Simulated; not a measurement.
Species: Rn. Configuration: [Rn]. All-electron calculation, Dirac Kohn-Sham, LDA (Slater exchange, Perdew-Wang correlation), spin-unpolarised, spherical densities, finite nucleus; Fermi nuclear charge, rms radius 5.6915 fm. Program: a radial shooting solver on a logarithmic mesh with Libxc functionals.

Normalised radial functions P(r) = r R(r) (large component), r in bohr:

| r | 5p3/2 | 5d5/2 | 6s1/2 |
|---|---|---|---|
| 0.00107 | 0.0025 | 0.0000 | 0.0476 |
| 0.00145 | 0.0043 | 0.0000 | 0.0580 |
| 0.001965 | 0.0075 | 0.0001 | 0.0695 |
| 0.002663 | 0.0130 | 0.0002 | 0.0816 |
| 0.003638 | 0.0225 | 0.0004 | 0.0929 |
| 0.004931 | 0.0379 | 0.0009 | 0.1006 |
| 0.006683 | 0.0625 | 0.0021 | 0.1011 |
| 0.009057 | 0.0999 | 0.0047 | 0.0893 |
| 0.01227 | 0.1536 | 0.0105 | 0.0596 |
| 0.01664 | 0.2229 | 0.0226 | 0.0084 |
| 0.02255 | 0.2975 | 0.0468 | -0.0601 |
| 0.03056 | 0.3487 | 0.0916 | -0.1271 |
| 0.04141 | 0.3256 | 0.1654 | -0.1552 |
| 0.05612 | 0.1708 | 0.2677 | -0.1010 |
| 0.07667 | -0.1300 | 0.3716 | 0.0473 |
| 0.1039 | -0.4258 | 0.3936 | 0.1958 |
| 0.1408 | -0.4487 | 0.2344 | 0.1851 |
| 0.1909 | -0.0215 | -0.1282 | -0.0526 |
| 0.2587 | 0.5681 | -0.5022 | -0.2945 |
| 0.3506 | 0.6413 | -0.5329 | -0.1840 |
| 0.4751 | -0.0838 | -0.0505 | 0.2460 |
| 0.6439 | -0.9875 | 0.6588 | 0.4576 |
| 0.8727 | -1.2485 | 1.0761 | 0.0784 |
| 1.183 | -0.8344 | 0.9733 | -0.5601 |
| 1.603 | -0.3270 | 0.5802 | -0.8675 |
| 2.19 | -0.0693 | 0.2261 | -0.6926 |
| 2.968 | -0.0077 | 0.0580 | -0.3482 |
| 4.022 | -0.0004 | 0.0087 | -0.1103 |
| 5.451 | 0.0000 | 0.0007 | -0.0202 |
| 7.387 | 0.0000 | 0.0000 | -0.0018 |

5p3/2: eigenvalue -118.89 eV, 3 radial nodes at r = 0.0679, 0.193, 0.463 bohr, <r> = 0.896 bohr, 90 % of the charge inside 1.28 bohr. 5d5/2: eigenvalue -44.292 eV, 2 radial nodes at r = 0.174, 0.486 bohr, <r> = 1.09 bohr, 90 % of the charge inside 1.62 bohr. 6s1/2: eigenvalue -21.967 eV, 5 radial nodes at r = 0.0173, 0.0703, 0.181, 0.403, 0.906 bohr, <r> = 1.86 bohr, 90 % of the charge inside 2.70 bohr.

The run behind this took 0.22 s of wall time on one thread (processor not recorded).
